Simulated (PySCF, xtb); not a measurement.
B(H)2(F)(HOMe) (CH₆BFO), SMILES BF.CO (of its parts, which are bonded in the computed structure), neutral, multiplicity 1.

Harmonic wavenumbers (cm⁻¹) from GFN2-xTB (xtb) at its own minimum, in rising order: 94, 178, 219, 353, 429, 672, 846, 969, 1007, 1027, 1042, 1074, 1135, 1221, 1262, 1399, 1451, 1469, 2451, 2524, 2988, 2997, 3055, 3495.

Task: What does B3LYP-D3(BJ)/def2-SVP (PySCF) give at its own minimum? (Estimate from the structure and the level; the computed values follow.)

Result: 82, 167, 235, 354, 452, 615, 882, 1012, 1025, 1074, 1103, 1176, 1194, 1292, 1348, 1453, 1469, 1483, 2445, 2510, 3046, 3143, 3189, 3800. Paired by order, the mean absolute difference is 58 cm⁻¹ and the zero-point energies are 47.7 and 49.4 kcal/mol.
